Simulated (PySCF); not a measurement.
Input for PySCF:
```python
from pyscf import gto, scf, dft

mol = gto.M(
    atom='''
C     0.252094    0.385150    1.246407
Si    1.345512   -0.266337   -0.189850
C    -0.253626   -0.395265   -1.242925
Si   -1.344790    0.271105    0.188208
H     0.499997    1.387923    1.584982
H     0.250765   -0.244754    2.132407
H     2.328275    0.697745   -0.691746
H     2.007125   -1.546267    0.077003
H    -0.256489    0.220533   -2.138708
H    -0.500352   -1.403859   -1.564856
H    -1.986513    1.559711   -0.085405
H    -2.343726   -0.677097    0.688412
''',
    basis='def2-svpd',
    charge=0,
    spin=0,
    verbose=5,
)

mf = dft.RKS(mol)
mf.xc = 'm062x'
mf = mf.density_fit(auxbasis='def2-universal-jkfit')
mf.kernel()
```

Q: Give the HOMO energy at the level DF-M062X/def2-SVPD (PySCF).

A: -8.92 eV

Q: Predict the total energy from DF-M062X/def2-SVPD.

A: -659.684589 Ha

Q: Predict the dipole moment from DF-M062X/def2-SVPD.

A: 0.01 D

Q: Estimate the nuclear repulsion energy that DF-M062X/def2-SVPD returns for this input.

A: 217.2203 Eh

Q: Estimate the number of basis functions that DF-M062X/def2-SVPD returns for this input.

A: 152

Q: What HOMO-LUMO gap does DF-M062X/def2-SVPD give?

A: 9.39 eV
